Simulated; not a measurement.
Consider the ligand exchange at the Si–O bond: `[OH][In]([Cl])[O][SiH3]` + `C[O][Al]([OH])[OH]` → `C[O][Al]([OH])[O][SiH3]` + `[OH][In]([OH])[Cl]`.

Calculated with an electronic-structure code (gas phase, PBE0-D4/def2-TZVP geometries, no zero-point term in ΔE). CBS: MP2 limit from def2 TZ/QZ plus the TZ coupled-cluster correction, frozen cores. DFT in def2-TZVPP. def2 core potentials past Kr. For In outer-core shells are correlated without core-valence functions, which leaves a few kJ/mol of doubt a bond. One conformer a species, not always the lowest.

| species | PBE-D4 energy (Eh) |
| --- | --- |
| `[OH][In]([Cl])[O][SiH3]` | -1092.39930 |
| `C[O][Al]([OH])[OH]` | -509.07765 |
| `C[O][Al]([OH])[O][SiH3]` | -799.66334 |
| `[OH][In]([OH])[Cl]` | -801.81848 |

(1) Work out ΔE.

Largest T1 diagnostic among the species: 0.016.

Answers

(1) ΔE = (-799.66334) + (-801.81848) − (-1092.39930) − (-509.07765) = -0.00487 Eh = -3.1 kcal/mol. CCSD(T)/CBS gives -1.9 kcal/mol.

In def2-TZVPP, CCSD(T) changes the Hartree–Fock value by +0.9 kcal/mol (the triples alone add +0.2 kcal/mol) and MP2 changes it by +1.0 kcal/mol.

Wall-clock times of runs on species here: PBE0-D4/def2-TZVP vibrational analysis (3 runs), 93 s to 4.5 min each. They ran on 2 to 4 threads of various AMD EPYC and Arm Neoverse processors, plus one NVIDIA H100 GPU for one of the runs. Shared hosts and GPUs; development build.
